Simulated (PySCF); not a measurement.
PySCF input (M06-2X/def2-TZVPD):

```python
from pyscf import gto, scf, dft

mol = gto.M(
    atom='''
    Si    1.20246624   -0.33920449   -0.22124673
    O     1.75137592   -0.10526372   -1.62564756
    Br   -0.88130099    0.15974207    0.46007527
    ''',
    basis='def2-tzvpd',
    charge=-1,
    spin=0,
    verbose=4,
)

mf = dft.RKS(mol, xc='m062x').density_fit(auxbasis='def2-universal-jkfit')
mf.grids.level = 4
mf.conv_tol = 1e-9
mf.max_cycle = 100
mf.max_memory = 1500
mf.kernel()
if not mf.converged:
    mf = mf.newton()
    mf.kernel(mf.make_rdm1())
mf.analyze()
```

Output:

```
PySCF version 2.14.0

[INPUT] verbose = 4
[INPUT] num. atoms = 3
[INPUT] num. electrons = 58
[INPUT] charge = -1
[INPUT] spin (= nelec alpha-beta = 2S) = 0
[INPUT] symmetry False subgroup None
[INPUT] Mole.unit = angstrom
[INPUT] Symbol           X                Y                Z      unit          X                Y                Z       unit  Magmom
[INPUT]  1 Si     1.202466240000  -0.339204490000  -0.221246730000 AA    2.272331867636  -0.641003586323  -0.418095725656 Bohr   0.0
[INPUT]  2 O      1.751375920000  -0.105263720000  -1.625647560000 AA    3.309620829958  -0.198919601653  -3.072028663467 Bohr   0.0
[INPUT]  3 Br    -0.881300990000   0.159742070000   0.460075270000 AA   -1.665417504408   0.301868762871   0.869416256985 Bohr   0.0

nuclear repulsion = 198.144857112761
number of shells = 48
number of NR pGTOs = 236
number of NR cGTOs = 140
basis = def2-tzvpd
ecp = {}

******** <class 'pyscf.df.df_jk.DFRKS'> ********
method = DFRKS
initial guess = minao
damping factor = 0
level_shift factor = 0
DIIS = <class 'pyscf.scf.diis.CDIIS'>
diis_start_cycle = 1
diis_space = 8
diis_damp = 0
SCF conv_tol = 1e-09
SCF conv_tol_grad = None
SCF max_cycles = 100
direct_scf = False
XC library pyscf.dft.libxc version 7.1.2
    S. Lehtola, C. Steigemann, M. J. T. Oliveira, and M. A. L. Marques,  SoftwareX 7, 1–5 (2018)
XC functionals = m062x
    Y. Zhao and D. G. Truhlar,  Theor. Chem. Acc. 120, 215 (2008)
    Y. Zhao and D. G. Truhlar,  Theor. Chem. Acc. 120, 215 (2008)
radial grids:
    Treutler-Ahlrichs [JCP 102, 346 (1995); DOI:10.1063/1.469408] (M4) radial grids

becke partition: Becke, JCP 88, 2547 (1988); DOI:10.1063/1.454033
pruning grids: <function nwchem_prune>
grids dens level: 4
symmetrized grids: False
atomic radii adjust function: <function treutler_atomic_radii_adjust>
small_rho_cutoff = 0
Set gradient conv threshold to 3.16228e-05
Initial guess from minao.
tot grids = 87368
******** <class 'pyscf.df.df.DF'> ********
auxbasis = def2-universal-jkfit
init E= -2937.98869606117
  HOMO = -0.226545271909806  LUMO = -0.0707273629146883  gap/eV = 4.24002
cycle= 1 E= -2938.82761695628  delta_E= -0.839  |g|= 0.947  |ddm|= 1.77
  HOMO = 0.0829833055070929  LUMO = 0.121296877269672  gap/eV = 1.04257
cycle= 2 E= -2937.93565149369  delta_E= 0.892  |g|= 2.19  |ddm|= 6.52
  HOMO = -0.0550370026462161  LUMO = 0.125361409248017  gap/eV = 4.90889
cycle= 3 E= -2939.01764981302  delta_E= -1.08  |g|= 0.106  |ddm|= 5.95
[...]
cycle= 11 E= -2939.02179508566  delta_E= -5.02e-10  |g|= 8.42e-06  |ddm|= 6.37e-05
  HOMO = -0.0644117737533847  LUMO = 0.123432461868312  gap/eV = 5.11150
Extra cycle  E= -2939.02179508568  delta_E= -2.59e-11  |g|= 5.54e-06  |ddm|= 2.7e-05
converged SCF energy = -2939.02179508568
**** SCF Summaries ****
Total Energy =                       -2939.021795085684062
Nuclear Repulsion Energy =             198.144857112760548
One-electron Energy =                -4495.059073875046124
Two-electron Energy =                 1357.892421676601316
Two-electron Coulomb Energy =         1479.019429751161169
DFT Exchange-Correlation Energy =     -121.127008074559967
HOMO-LUMO gap [eV] =                     5.111502007133816
**** MO energy ****
MO #1   energy= -485.183499276265  occ= 2
MO #2   energy= -66.817125135419   occ= 2
MO #3   energy= -63.169461376694   occ= 2
MO #4   energy= -56.987548791384   occ= 2
MO #5   energy= -56.9871758431442  occ= 2
MO #6   energy= -56.986906785629   occ= 2
MO #7   energy= -19.3808394228231  occ= 2
MO #8   energy= -8.83574554935777  occ= 2
MO #9   energy= -6.65555123820472  occ= 2
MO #10  energy= -6.65367137692742  occ= 2
MO #11  energy= -6.65273726117111  occ= 2
MO #12  energy= -5.35559853500991  occ= 2
MO #13  energy= -3.66447371120993  occ= 2
MO #14  energy= -3.66444545241438  occ= 2
MO #15  energy= -3.66117787837064  occ= 2
MO #16  energy= -2.68947218262641  occ= 2
MO #17  energy= -2.68879149946669  occ= 2
MO #18  energy= -2.68794915253378  occ= 2
MO #19  energy= -2.68626745137365  occ= 2
MO #20  energy= -2.68618983929989  occ= 2
MO #21  energy= -0.834735450802299 occ= 2
MO #22  energy= -0.677724277312329 occ= 2
MO #23  energy= -0.327097256925427 occ= 2
MO #24  energy= -0.237422939643538 occ= 2
MO #25  energy= -0.206928637177798 occ= 2
MO #26  energy= -0.206034798749495 occ= 2
MO #27  energy= -0.172659628332702 occ= 2
MO #28  energy= -0.168774831036862 occ= 2
MO #29  energy= -0.0644117737533847 occ= 2
MO #30  energy= 0.123432461868312  occ= 0
MO #31  energy= 0.146799039115531  occ= 0
MO #32  energy= 0.150425882238361  occ= 0
MO #33  energy= 0.164728041736842  occ= 0
MO #34  energy= 0.16862487516648   occ= 0
MO #35  energy= 0.211483128840513  occ= 0
MO #36  energy= 0.214273849305708  occ= 0
MO #37  energy= 0.234173250918416  occ= 0
MO #38  energy= 0.241265190257374  occ= 0
MO #39  energy= 0.258652161565983  occ= 0
MO #40  energy= 0.266619820237298  occ= 0
MO #41  energy= 0.284600312570201  occ= 0
MO #42  energy= 0.3087278987601    occ= 0
MO #43  energy= 0.312437358073153  occ= 0
MO #44  energy= 0.322675935473047  occ= 0
MO #45  energy= 0.345803195346294  occ= 0
MO #46  energy= 0.354856792018648  occ= 0
MO #47  energy= 0.356196298803975  occ= 0
MO #48  energy= 0.36085826389442   occ= 0
MO #49  energy= 0.36500230672174   occ= 0
MO #50  energy= 0.394626585064311  occ= 0
MO #51  energy= 0.416280025519474  occ= 0
MO #52  energy= 0.460424913325383  occ= 0
MO #53  energy= 0.485264927956043  occ= 0
MO #54  energy= 0.510030251618728  occ= 0
MO #55  energy= 0.529851025524399  occ= 0
MO #56  energy= 0.538332422816782  occ= 0
MO #57  energy= 0.573143614653887  occ= 0
MO #58  energy= 0.588578060433896  occ= 0
MO #59  energy= 0.601450874303895  occ= 0
MO #60  energy= 0.621362497467452  occ= 0
MO #61  energy= 0.652499311828627  occ= 0
MO #62  energy= 0.653379098034212  occ= 0
MO #63  energy= 0.667524492291417  occ= 0
MO #64  energy= 0.687939061930824  occ= 0
MO #65  energy= 0.698758633805109  occ= 0
MO #66  energy= 0.732755283784438  occ= 0
MO #67  energy= 0.74022403129504   occ= 0
MO #68  energy= 0.763747836493611  occ= 0
MO #69  energy= 0.773595277299156  occ= 0
MO #70  energy= 0.778819378832579  occ= 0
MO #71  energy= 0.819435910259232  occ= 0
MO #72  energy= 0.844866726006319  occ= 0
MO #73  energy= 0.91905574412413   occ= 0
MO #74  energy= 0.987538538157629  occ= 0
MO #75  energy= 1.0564632587017    occ= 0
MO #76  energy= 1.07310553052791   occ= 0
MO #77  energy= 1.18756967755852   occ= 0
MO #78  energy= 1.23374052472913   occ= 0
MO #79  energy= 1.23948261570109   occ= 0
MO #80  energy= 1.2751449665031    occ= 0
MO #81  energy= 1.27518652304529   occ= 0
MO #82  energy= 1.30270298738098   occ= 0
MO #83  energy= 1.3168928243655    occ= 0
MO #84  energy= 1.34301864448316   occ= 0
MO #85  energy= 1.37698969732195   occ= 0
MO #86  energy= 1.38617814324763   occ= 0
MO #87  energy= 1.43306945572774   occ= 0
MO #88  energy= 1.45262813606964   occ= 0
MO #89  energy= 1.4757722295389    occ= 0
MO #90  energy= 1.64461793414043   occ= 0
MO #91  energy= 1.67524741182522   occ= 0
MO #92  energy= 1.679786470806     occ= 0
MO #93  energy= 1.72355414105942   occ= 0
MO #94  energy= 1.73072124923381   occ= 0
MO #95  energy= 1.74659619216092   occ= 0
MO #96  energy= 1.74783835760411   occ= 0
MO #97  energy= 1.75353825815193   occ= 0
MO #98  energy= 1.78219802469126   occ= 0
MO #99  energy= 1.79513773127846   occ= 0
MO #100 energy= 1.81963598819541   occ= 0
MO #101 energy= 1.90126166618311   occ= 0
MO #102 energy= 1.91808720723862   occ= 0
MO #103 energy= 1.96083804298944   occ= 0
MO #104 energy= 1.9965045947284    occ= 0
MO #105 energy= 2.00797929949162   occ= 0
MO #106 energy= 2.02624368434722   occ= 0
MO #107 energy= 2.13099593483781   occ= 0
[...]
```
